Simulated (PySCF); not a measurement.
Isomers of C4H8F2O2.

All values: CAM-B3LYP/def2-SVPD (PySCF) at PBE0-D3(BJ)/def2-SVP geometries, gas phase, one conformer each. Core orbitals are frozen in the response; Δα² is half the sum of the squared differences of the principal polarisabilities. Dipoles and anisotropies that the point group forbids are given as zero.

**Question.** Rank by vertical ionisation energy (ΔSCF), highest first.
A. `[CH3:1][O:2][C:3]([F:4])([CH2:5][F:6])[O:7][CH3:8]` with C1–O2–C3–F4 -54°, O2–C3–C5–F6 -63°, O2–C3–O7–C8 51°
B. `[CH3:1][O:2][CH2:3][C@H:4]([F:5])[O:6][CH2:7][F:8]` with C1–O2–C3–C4 85°, O2–C3–C4–F5 -66°, C3–C4–O6–C7 -164°, C4–O6–C7–F8 75°
C. `[CH3:1][CH2:2][O:3][C:4]([F:5])([F:6])[O:7][CH3:8]` with C1–C2–O3–C4 95°, C2–O3–C4–F5 57°, O3–C4–O7–C8 -57°
D. `[CH3:1][O:2][C@@H:3]([F:4])[C@@H:5]([F:6])[O:7][CH3:8]` with C1–O2–C3–F4 72°, O2–C3–C5–F6 59°, C3–C5–O7–C8 170°
E. `[CH3:1][O:2][C@H:3]([CH2:4][F:5])[O:6][CH2:7][F:8]` with C1–O2–C3–C4 -93°, O2–C3–C4–F5 65°, O2–C3–O6–C7 -63°, C3–O6–C7–F8 -71°

**Answer.** C (11.10 eV), D (10.95 eV), A (10.69 eV), E (10.35 eV), B (10.18 eV).

**Question.** Rank by polarisability anisotropy Δα, lowest first.
A. `[CH3:1][O:2][CH2:3][C@H:4]([F:5])[O:6][CH2:7][F:8]` with C1–O2–C3–C4 85°, O2–C3–C4–F5 -66°, C3–C4–O6–C7 -164°, C4–O6–C7–F8 75°
B. `[CH3:1][CH2:2][O:3][C:4]([F:5])([F:6])[O:7][CH3:8]` with C1–C2–O3–C4 95°, C2–O3–C4–F5 57°, O3–C4–O7–C8 -57°
C. `[CH3:1][O:2][CH:3]([O:4][CH3:5])[CH:6]([F:7])[F:8]` with C1–O2–C3–O4 63°, O2–C3–O4–C5 -156°, O2–C3–C6–F7 168°
D. `[CH3:1][O:2][C:3]([F:4])([CH2:5][F:6])[O:7][CH3:8]` with C1–O2–C3–F4 -54°, O2–C3–C5–F6 -63°, O2–C3–O7–C8 51°
E. `[CH3:1][O:2][C@@H:3]([F:4])[C@@H:5]([F:6])[O:7][CH3:8]` with C1–O2–C3–F4 72°, O2–C3–C5–F6 59°, C3–C5–O7–C8 170°
F. `[CH3:1][O:2][C@@H:3]([F:4])[C@H:5]([F:6])[O:7][CH3:8]` with C1–O2–C3–F4 70°, O2–C3–C5–F6 -173°, C3–C5–O7–C8 -170°

**Answer.** C (1.55 Å³), D (1.79 Å³), F (2.04 Å³), B (2.26 Å³), A (2.68 Å³), E (2.92 Å³).

All values together:

```tsv
SMILES	μ (D)	HOMO (eV)	LUMO (eV)	α (Å³)	Δα (Å³)	ΔSCF removal energy (eV)
CC(OCF)OCF	1.07	-10.19	1.29	9.05	1.64	11.01
COC[C@H](F)OCF	1.30	-9.25	1.32	9.12	2.68	10.18
CO[C@@H](F)[C@@H](F)OC	0.00	-10.09	1.41	9.19	2.92	10.95
CO[C@H](CF)OCF	0.93	-9.49	1.28	9.05	1.63	10.35
CO[C@@H](F)[C@H](F)OC	2.17	-9.94	1.35	9.17	2.04	10.76
CCOCOC(F)F	2.89	-9.95	1.20	9.15	2.05	10.85
COC(F)(CF)OC	1.42	-9.82	1.23	8.95	1.79	10.69
CO[C@@H](F)COCF	2.72	-10.00	1.24	9.12	2.76	10.87
COCC(F)(F)OC	1.75	-9.31	1.25	9.04	2.52	10.26
COC(OC)C(F)F	3.03	-9.45	1.19	9.11	1.55	10.29
CCOC(F)(F)OC	2.36	-10.25	1.28	9.01	2.26	11.10
```

Conformers: `[CH3:1][CH:2]([O:3][CH2:4][F:5])[O:6][CH2:7][F:8]` with C1–C2–O3–C4 -178°, C2–O3–C4–F5 -61°, C1–C2–O6–C7 -112°, C2–O6–C7–F8 73°; `[CH3:1][O:2][CH2:3][C@H:4]([F:5])[O:6][CH2:7][F:8]` with C1–O2–C3–C4 85°, O2–C3–C4–F5 -66°, C3–C4–O6–C7 -164°, C4–O6–C7–F8 75°; `[CH3:1][O:2][C@@H:3]([F:4])[C@@H:5]([F:6])[O:7][CH3:8]` with C1–O2–C3–F4 72°, O2–C3–C5–F6 59°, C3–C5–O7–C8 170°; `[CH3:1][O:2][C@H:3]([CH2:4][F:5])[O:6][CH2:7][F:8]` with C1–O2–C3–C4 -93°, O2–C3–C4–F5 65°, O2–C3–O6–C7 -63°, C3–O6–C7–F8 -71°; `[CH3:1][O:2][C@@H:3]([F:4])[C@H:5]([F:6])[O:7][CH3:8]` with C1–O2–C3–F4 70°, O2–C3–C5–F6 -173°, C3–C5–O7–C8 -170°; `[CH3:1][CH2:2][O:3][CH2:4][O:5][CH:6]([F:7])[F:8]` with C1–C2–O3–C4 180°, C2–O3–C4–O5 -69°, O3–C4–O5–C6 -71°, C4–O5–C6–F7 164°; `[CH3:1][O:2][C:3]([F:4])([CH2:5][F:6])[O:7][CH3:8]` with C1–O2–C3–F4 -54°, O2–C3–C5–F6 -63°, O2–C3–O7–C8 51°; `[CH3:1][O:2][C@@H:3]([F:4])[CH2:5][O:6][CH2:7][F:8]` with C1–O2–C3–F4 68°, O2–C3–C5–O6 178°, C3–C5–O6–C7 97°, C5–O6–C7–F8 74°; `[CH3:1][O:2][CH2:3][C:4]([F:5])([F:6])[O:7][CH3:8]` with C1–O2–C3–C4 -77°, O2–C3–C4–F5 -49°, C3–C4–O7–C8 179°; `[CH3:1][O:2][CH:3]([O:4][CH3:5])[CH:6]([F:7])[F:8]` with C1–O2–C3–O4 63°, O2–C3–O4–C5 -156°, O2–C3–C6–F7 168°; `[CH3:1][CH2:2][O:3][C:4]([F:5])([F:6])[O:7][CH3:8]` with C1–C2–O3–C4 95°, C2–O3–C4–F5 57°, O3–C4–O7–C8 -57°.

**Question.** By how much does the ΔSCF value exceed −ε(HOMO) over the species that have both?

**Answer.** By 0.82 to 0.95 eV, 0.87 eV on average, over 11 species.

Run times: 11 timed runs behind this (TDDFT CAM-B3LYP/def2-SVPD; inputs of 16 atoms) took 1.8 to 11 min of wall time each (median 4.4 min), on one thread of various Arm Neoverse processors. The hosts were shared, so the times are rough.
